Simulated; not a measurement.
One change: `B[Si](C)(F)[SiH3]` becomes `B[SiH](C)[SiH3]`.

PBE0-D4/def2-TZVP geometries, multiplicity 1.

```tsv
property	`B[Si](C)(F)[SiH3]`
HOMO–LUMO gap (B3LYP/def2-TZVPP) / eV	4.63
LUMO energy (B3LYP/def2-TZVPP) / eV	-2.79
HOMO energy (PBE0/def2-TZVPP) / eV	-7.59
LUMO energy (PBE0/def2-TZVPP) / eV	-2.60
HOMO energy (PBE/def2-TZVPP) / eV	-6.47
size of the dipole moment (ωB97M-V/def2-TZVPP) / D	1.60
```

(1) What does the change do to each property? (An estimate is asked.)

Answers

(1) The program gave:
```
                                          property  `B[SiH](C)[SiH3]`  shift
             HOMO–LUMO gap (B3LYP/def2-TZVPP) / eV               4.89   0.26
               LUMO energy (B3LYP/def2-TZVPP) / eV              -2.54   0.25
                HOMO energy (PBE0/def2-TZVPP) / eV              -7.61  -0.02
                LUMO energy (PBE0/def2-TZVPP) / eV              -2.35   0.25
                 HOMO energy (PBE/def2-TZVPP) / eV              -6.55  -0.08
size of the dipole moment (ωB97M-V/def2-TZVPP) / D               1.02  -0.58
```

Dipoles are sizes alone; their direction can turn.

B3LYP here is the variant with VWN-RPA as its local correlation; programs differ in this.

Wall-clock times of runs on species here (13 atoms): PBE0-D4/def2-TZVPP single point (2 runs), 3.3 to 3.5 s each; B97M-V/def2-TZVPP single point, 11 s; PBE0-D4/def2-TZVP relaxation (2 runs), 26 to 47 s each; PBE0-D4/def2-TZVP vibrational analysis, 2.6 min. They ran on 4 threads of Arm Neoverse V1 or Arm Neoverse V2. The hosts were shared with other jobs. The program was a development build.
